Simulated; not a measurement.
Program: an electronic-structure code.

The input (input.yaml):

```yaml
accuracy: low
crystal:
  lattice:
    - [6.32, 0.0, 0.0]
    - [0.0, 6.32, 0.0]
    - [0.0, 0.0, 6.32]
  atoms:
    - { symbol: W, position: [0.01074625, -0.00959725, 0.00327856] }
    - { symbol: W, position: [0.50138679, -0.01242953, 0.01335079] }
    - { symbol: W, position: [-0.00254591, 0.4829593, -0.02740596] }
    - { symbol: W, position: [0.01044176, -0.01470856, 0.50145582] }
    - { symbol: W, position: [0.24471441, 0.2294797, 0.26781367] }
    - { symbol: W, position: [0.47715098, 0.50584169, 0.05465935] }
    - { symbol: W, position: [0.5200889, -0.00134768, 0.50290361] }
    - { symbol: W, position: [0.74021192, 0.20953646, 0.2336852] }
    - { symbol: W, position: [-0.02023868, 0.49348593, 0.49140163] }
    - { symbol: W, position: [0.22979321, 0.75852088, 0.25204557] }
    - { symbol: W, position: [0.2532423, 0.24969663, 0.74734871] }
    - { symbol: W, position: [0.49080224, 0.53077222, 0.46502179] }
    - { symbol: W, position: [0.79718895, 0.74882909, 0.2445658] }
    - { symbol: W, position: [0.72966625, 0.23348176, 0.75494282] }
    - { symbol: W, position: [0.25282908, 0.7322472, 0.72247182] }
    - { symbol: W, position: [0.77024741, 0.74716003, 0.75936355] }
    - { symbol: B, position: [0.50659389, 0.50033698, 0.76197378] }
basis:
  ecutwfc: 420.0
kpoints:
  mp_grid: { grid: [2, 2, 2] }
hamiltonian:
  xc: lda
  pseudopotentials: { kind: paw, paw: { folder: soft_1 } }
scf:
  occupations: { method: fermi_dirac, width: 0.05 }
  lower_state_search: "off"
  max_iter: 62
md:
  timestep: 1
  n_steps: 25
  ensemble: nvt_langevin
  temperature: 1680.0
  initial_velocities: maxwell_boltzmann
  seed: 339782
  friction: 0.01
  dt: 0.5
```

Command:

```bash
$ dft run input.yaml --threads 2 --pin off --max-ram 5120MiB --backend cpu --events-out ev --progress --plain --runs-dir out
```

Question: What happens when this is run?

Answer: The input was rejected before any iteration.

```
Error: YAML parse error: error: line 44 column 3: unknown field `dt`, expected one of timestep, n_steps, ensemble, temperature, temperature_schedule, friction, pressure, stress_2d, fix_cell, beads, quantum_up_to, nose_hoover, initial_velocities, initial_site_velocities, seed, constraints, density_extrapolation, masses
  --> <input>:44:3
   |
42 |   seed: 339782
43 |   friction: 0.01
44 |   dt: 0.5
   |   ^ unknown field `dt`, expected one of timestep, n_steps, ensemble, temperature, temperature_schedule, friction, pressure, stress_2d, fix_cell, beads, quantum_up_to, nose_hoover, initial_velocities, initial_site_velocities, seed, constraints, density_extrapolation, masses
45 | checkpoint: { write: ck, compress: false, write_wavefunctions: fals…
```

Timing: a run of the LDA dynamics calculation behind this (17 atoms in its input) lasted 0.03 s of wall time on 2 threads of Intel Xeon Platinum 8259CL (Skylake/Cascade Lake). The host was shared, so the time is rough. The program was a development build.
